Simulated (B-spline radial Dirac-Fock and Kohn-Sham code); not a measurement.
# Characteristic X-ray lines: Db⁶⁰⁺

System: Db⁶⁰⁺, configuration [Kr] 4d9 (predicted ground configuration).

The run's input, task.json:

```json
{"items": [{
  "Z": 105,
  "q": 60,
  "cfg": [[1, 0, 2], [2, 0, 2], [2, 1, 6], [3, 0, 2], [3, 1, 6], [3, 2, 10], [4, 0, 2], [4, 1, 6], [4, 2, 9]],
  "A": 268,
  "rrms": 5.9599,
  "do": ["binding"]
}]}
```

Command: `python xray_run.py task.json out`

Model: ΔSCF Dirac-Fock with Breit, self-energy and vacuum polarisation, finite nucleus, configuration average. Program: a radial atomic solver. A line energy is the difference of two single-hole energies; the list is a selection of electric-dipole transitions between resolved j subshells. Electron correlation is not included.

```
 line  energy (eV)  wavelength (Å)
 Kβ2'     159610.5        0.077679
Kβ2''     159013.4        0.077971
  Kβ1     154646.3        0.080173
  Kβ3     152812.9        0.081135
  Kα1     137343.6        0.090273
  Kα2     129865.6        0.095471
  Lγ3      30761.9         0.40304
  Lγ2      30164.8         0.41102
  Lγ5      28933.0         0.42852
  Lβ3      25797.7         0.48060
  Lβ1      25464.4         0.48689
  Lβ4      23964.3         0.51737
```

Values without a named source are computed, but for edge energies of neutral atoms, which are taken from tables.
